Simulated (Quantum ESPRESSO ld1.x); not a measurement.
Input (ld1.x (Quantum ESPRESSO 7.5)):

```
 &input
    zed=88.0,
    iswitch=1,
    rel=2,
    dft='REVPBE',
    config='[Kr] 4d10 4f4',
    rel_dist='average',
    verbosity='high',
    lsmall=.true.,
    prefix='ld1',
    max_out_wfc=37,
    file_charge='ld1.rho',
 /
```

Command: `OMP_NUM_THREADS=1 ld1.x < ld1.in > ld1.out`

It prints (banner and zero overlaps left out):

```
     Program LD1 v.7.5 starts

     --------------------------- All-electron run ----------------------------

     dirac relativistic calculation

     atomic number is 88.00
     dft =REVPBE   lsd =0 sic =0 latt =0  beta=0.20 tr2=1.0E-14
     Exchange-correlation= REVPBE
                           (   1   4   4   4   0   0   0)
     mesh =2137 r(mesh) = 100.55081 a.u. xmin = -8.00 dx = 0.00800
     1 Ry =  13.60569312 eV, c = 137.03599908

     n l j   nl                  e(Ry)          e(Ha)          e(eV)
     Spin orbit split results
     1 0 0.5 1S 1( 2.00)   -7756.412761617   -3878.206380808-105531.3717698
     2 0 0.5 2S 1( 2.00)   -1514.052581937    -757.026290969 -20599.7348019
     2 1 0.5 2P 1( 2.00)   -1461.531238971    -730.765619486 -19885.1455271
     2 1 1.5 2P 1( 4.00)   -1235.389615664    -617.694807832 -16808.3319981
     3 0 0.5 3S 1( 2.00)    -457.323678859    -228.661839430  -6222.2056324
     3 1 0.5 3P 1( 2.00)    -433.772874329    -216.886437165  -5901.7806132
     3 1 1.5 3P 1( 4.00)    -381.776294986    -190.888147493  -5194.3311112
     4 0 0.5 4S 1( 2.00)    -185.533810730     -92.766905365  -2524.3160927
     4 1 0.5 4P 1( 2.00)    -175.063923331     -87.531961665  -2381.8660177
     4 1 1.5 4P 1( 4.00)    -159.968460042     -79.984230021  -2176.4817767
     3 2 1.5 3D 1( 4.00)    -344.309938935    -172.154969467  -4684.5753683
     3 2 2.5 3D 1( 6.00)    -333.523508336    -166.761754168  -4537.8185037
     4 2 1.5 4D 1( 4.00)    -143.360989659     -71.680494829  -1950.5256311
     4 2 2.5 4D 1( 6.00)    -140.352305184     -70.176152592  -1909.5903934
     4 3 2.5 4F 1( 1.71)    -119.675268926     -59.837634463  -1628.2649834
     4 3 3.5 4F 1( 2.29)    -118.814555959     -59.407277979  -1616.5543869
     Averaged results
     1 0     1S 1( 2.00)   -7756.412761617   -3878.206380808-105531.3717698
     2 0     2S 1( 2.00)   -1514.052581937    -757.026290969 -20599.7348019
     2 1     2P 1( 6.00)   -1310.770156766    -655.385078383 -17833.9365077
     3 0     3S 1( 2.00)    -457.323678859    -228.661839430  -6222.2056324
     3 1     3P 1( 6.00)    -399.108488100    -199.554244050  -5430.1476119
     4 0     4S 1( 2.00)    -185.533810730     -92.766905365  -2524.3160927
     4 1     4P 1( 6.00)    -165.000281138     -82.500140569  -2244.9431904
     3 2     3D 1(10.00)    -337.838080576    -168.919040288  -4596.5212496
     4 2     4D 1(10.00)    -141.555778974     -70.777889487  -1925.9644885
     4 3     4F 1( 4.00)    -119.183432945     -59.591716472  -1621.5732140

     final scf error:  7.3E-15 reached in  37 iterations

     Etot =  -48452.676486 Ry,  -24226.338243 Ha, -659232.247251 eV

     Ekin =   58429.427596 Ry,   29214.713798 Ha,  794972.861224 eV
     Encl = -118458.310860 Ry,  -59229.155430 Ha,-1611707.425429 eV
     Eh   =   12338.490799 Ry,    6169.245400 Ha,  167873.719418 eV
     Exc  =    -762.284021 Ry,    -381.142011 Ha,  -10371.402464 eV

     normalization and overlap integrals

     s(1S/1S) =  1.000000  <r> =   0.0145  <r2> =    0.0003  r(max) =   0.0088
     LC norm =  0.88488604 + SC norm =  0.11511396 =  1.00000000
     s(2S/2S) =  1.000000  <r> =   0.0604  <r2> =    0.0044  r(max) =   0.0515
     LC norm =  0.97311547 + SC norm =  0.02688453 =  1.00000000
     s(2P/2P) =  1.000000  <r> =   0.0492  <r2> =    0.0031  r(max) =   0.0380
     LC norm =  0.97301962 + SC norm =  0.02698038 =  1.00000000
     s(2P/2P) =  1.000000  <r> =   0.0589  <r2> =    0.0042  r(max) =   0.0457
     LC norm =  0.97680688 + SC norm =  0.02319312 =  1.00000000
     s(3S/3S) =  1.000000  <r> =   0.1565  <r2> =    0.0282  r(max) =   0.1458
     LC norm =  0.99076234 + SC norm =  0.00923766 =  1.00000000
     s(3P/3P) =  1.000000  <r> =   0.1474  <r2> =    0.0254  r(max) =   0.1357
     LC norm =  0.99082625 + SC norm =  0.00917375 =  1.00000000
     s(3P/3P) =  1.000000  <r> =   0.1645  <r2> =    0.0314  r(max) =   0.1518
     LC norm =  0.99190895 + SC norm =  0.00809105 =  1.00000000
     s(4S/4S) =  1.000000  <r> =   0.3283  <r2> =    0.1216  r(max) =   0.3194
     LC norm =  0.99635913 + SC norm =  0.00364087 =  1.00000000
     s(4P/4P) =  1.000000  <r> =   0.3254  <r2> =    0.1203  r(max) =   0.3143
     LC norm =  0.99644471 + SC norm =  0.00355529 =  1.00000000
     s(4P/4P) =  1.000000  <r> =   0.3542  <r2> =    0.1421  r(max) =   0.3432
     LC norm =  0.99681635 + SC norm =  0.00318365 =  1.00000000
     s(3D/3D) =  1.000000  <r> =   0.1423  <r2> =    0.0237  r(max) =   0.1175
     LC norm =  0.99204771 + SC norm =  0.00795229 =  1.00000000
     s(3D/3D) =  1.000000  <r> =   0.1474  <r2> =    0.0253  r(max) =   0.1223
     LC norm =  0.99232614 + SC norm =  0.00767386 =  1.00000000
     s(4D/4D) =  1.000000  <r> =   0.3452  <r2> =    0.1366  r(max) =   0.3271
     LC norm =  0.99698536 + SC norm =  0.00301464 =  1.00000000
     s(4D/4D) =  1.000000  <r> =   0.3533  <r2> =    0.1429  r(max) =   0.3351
     LC norm =  0.99707623 + SC norm =  0.00292377 =  1.00000000
     s(4F/4F) =  1.000000  <r> =   0.3275  <r2> =    0.1224  r(max) =   0.2788
     LC norm =  0.99736324 + SC norm =  0.00263676 =  1.00000000
     s(4F/4F) =  1.000000  <r> =   0.3311  <r2> =    0.1249  r(max) =   0.2810
     LC norm =  0.99739905 + SC norm =  0.00260095 =  1.00000000

     LC charge = 49.35503721 + SC charge =  0.64496279 = 50.00000000

     ------------------------ End of All-electron run ------------------------
```

Run on one thread of a shared host, so times are rough (Intel(R) Xeon(R) Processor @ 2.60GHz): 0.84 s of CPU time, 0.86 s wall, 37 iterations on 2137 mesh points.
